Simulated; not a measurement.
Reaction (redistribution): `B[SiH](C)Cl` + `C[SiH](O)O[SiH](O)O` → `B[SiH2]Cl` + `C[SiH](O)O[Si](C)(O)O`

Computed with an electronic-structure code on PBE0-D4/def2-TZVP structures; ΔE is electronic, products minus reactants. CCSD(T)/CBS is the MP2 limit (def2-TZVPP, def2-QZVPP) plus CCSD(T) − MP2 in def2-TZVPP, frozen cores. Functionals use def2-TZVPP. B3LYP here is the variant with VWN-RPA as its local correlation; programs differ in this. Each species was taken in one conformer, which may not be the lowest.

```tsv
level	ΔE (kJ/mol)	difference from CCSD(T)/CBS
PBE0-D4	1.3	-0.9
B3LYP-D4	1.1	-1.1
B2PLYP	2.9	0.7
PBE	3.8	1.6
SCS-MP2/def2-TZVPP	3.2	1.0
CCSD/def2-TZVPP	0.2	-2.0
CCSD(T)/def2-TZVPP	1.5	-0.7
HF/def2-QZVPP	-3.2	-5.4
SCS-MP2/def2-QZVPP	3.4	1.2
CCSD/CBS(def2)	0.9	-1.3
CCSD(T)/CBS	2.2	0
```

Largest T1 diagnostic among the species: 0.011.

In def2-TZVPP, CCSD(T) changes the Hartree–Fock value by +4.8 kJ/mol (the triples alone add +1.3 kJ/mol) and MP2 changes it by +7.8 kJ/mol.

CCSD(T)/CBS has its own doubt, a few kJ/mol and more with outer-core shells, so smaller differences from it don't rank the levels.

Wall-clock times of runs on species here: PBE0-D4/def2-TZVP vibrational analysis (2 runs), 45 s to 2.7 min each. They ran on 2 threads of Arm Neoverse V2. Shared hosts; development build.
